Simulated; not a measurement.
The gradient vanishes at this geometry of Be2O2 (point group C2v).

```xyz
4

Be    -0.0566     0.0982     0.0000
O      1.2440    -0.6429     0.0000
Be    -1.1220     1.9434     0.0000
O     -0.0653    -1.3987     0.0000
```
Charge 0, spin multiplicity 1.

Task: Minimum or saddle, according to PBE-D3(BJ)/def2-TZVP, restricted?

Result: Minimum. Harmonic wavenumbers (cm⁻¹): 113, 175, 406, 636, 786, 1198. The finite-difference Hessian keeps the D3 coordination weights fixed. Another start of this set ends 650.8 kJ/mol lower at this level ([Be]1[O][Be][O]1; D2h). The multiplicity was held at 1; other spin states were not compared, and one may lie lower.
